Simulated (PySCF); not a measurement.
F3Si, doublet, geometry from GFN2-xTB; CCSD/STO-3G (PySCF).

A correct input:

Here is a job for PySCF.
```python
from pyscf import gto, scf, cc

mol = gto.M(
    atom='''
F 
Si 1 1.590621
F  2 1.590621 1 104.432767
F  2 1.590621 3 104.432767 1 -109.389622
''',
    basis='sto-3g',
    spin=1,
    verbose=4,
)

mf = scf.UHF(mol)
mf.kernel()

mycc = cc.CCSD(mf)
mycc.kernel()
print('E(CCSD) = %.10f' % mycc.e_tot)
mf.analyze()
```

It converges to -579.81745 Eh.

Edit:
```diff
     spin=1,
+    max_memory=4,
 )
```

Task: Predict the outcome of the edited job.

Result: max_memory was typed in GB, but PySCF reads MB. The program accepts it and gives the same energy as the correct input, -579.81745 Eh, so here the slip does no harm.

Edit:
```diff
 mf = scf.UHF(mol)
-mf.kernel()
+mf.kernel
+print('E =', mf.e_tot)
 print('E(CCSD) = %.10f' % mycc.e_tot)
-mf.analyze()
```

Task: Predict the outcome of the edited job.

Result: mf.kernel was named but not called. The script prints E = 0, as no SCF has run by then; the correlated step runs the SCF itself and ends at -579.81745 Eh, so the printed SCF energy alone is wrong.

Edit:
```diff
 mf = scf.UHF(mol)
-mf.kernel()
```

Task: What does the program do after this edit?

Result: The SCF wasn't run ahead of the correlated step. The program accepts it and gives the same energy as the correct input, -579.81745 Eh, so here the slip does no harm.

Edit:
```diff
 mf = scf.UHF(mol)
+mf.max_cycles = 200
+mf.conv_tol = 1e-2
 mf.kernel()
```

Task: Predict the outcome of the edited job.

Result: mf.max_cycles is no attribute (max_cycle is), and conv_tol is loose. The run ends without an error, but with the wrong result: -579.81733 Eh against -579.81745 Eh for the correct input (0.075 kcal/mol).
